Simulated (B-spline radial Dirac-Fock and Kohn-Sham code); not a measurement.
**The Pu atom: differential elastic cross section for electrons at 78.5 eV**

Model: relativistic (Dirac) partial waves in the static field of the Dirac-Fock atom with Furness-McCarthy exchange, without polarisation or absorption potentials. Program: an atomic code on a B-spline grid. Below a few hundred eV the neglected polarisation potential matters, most of all at small angles.

Input file task.json (cfg lists n, l and occupation; rrms is the nuclear radius in fm):

```json
{"items": [{
  "Z": 94,
  "q": 0,
  "cfg": [[1, 0, 2], [2, 0, 2], [2, 1, 6], [3, 0, 2], [3, 1, 6], [3, 2, 10], [4, 0, 2], [4, 1, 6], [4, 2, 10], [4, 3, 14], [5, 0, 2], [5, 1, 6], [5, 2, 10], [5, 3, 6], [6, 0, 2], [6, 1, 6], [7, 0, 2]],
  "A": 244,
  "rrms": 5.8948,
  "do": "elastic",
  "energies": [[78.5, 0]],
  "theta": [0, 10, 20, 30, 40, 50, 60, 70, 80, 90, 100, 110, 120, 130, 140, 150, 160, 170, 180]
}]}
```

Command: `python xray2_run.py task.json out`

| θ (°) | dσ/dΩ (a₀²/sr) | Sherman function |
| --- | --- | --- |
| 0 | 199 | 0.000 |
| 10 | 102 | 0.009 |
| 20 | 17.7 | 0.026 |
| 30 | 0.927 | -0.106 |
| 40 | 0.880 | -0.245 |
| 50 | 1.29 | -0.056 |
| 60 | 0.490 | 0.172 |
| 70 | 0.156 | 0.861 |
| 80 | 0.444 | 0.154 |
| 90 | 0.452 | -0.129 |
| 100 | 0.326 | -0.497 |
| 110 | 0.930 | -0.187 |
| 120 | 1.93 | -0.047 |
| 130 | 1.86 | 0.008 |
| 140 | 0.563 | 0.087 |
| 150 | 0.176 | -0.027 |
| 160 | 2.68 | -0.028 |
| 170 | 6.81 | -0.011 |
| 180 | 8.86 | 0.000 |

Task: What integrated cross sections go with this distribution?

Result: The total elastic cross section is 40.9 a₀², the first transport cross section 15.2 a₀² and the second, weighted with (3/2) sin²θ, 11.5 a₀². The mean deflection is ⟨1 − cos θ⟩ = 0.372, and 19 % of the collisions scatter beyond 90°.

On this grid of angles the cross section has minima near 40°, 70°, 100°, 150°, from interference among the few low partial waves with large phase shifts.

Phase shifts modulo π (rad) for κ = −1 to −5: 0.176, 0.669, 0.849, 0.252, 1.273.

Values without a named source are computed, but for edge energies of neutral atoms, which are taken from tables.
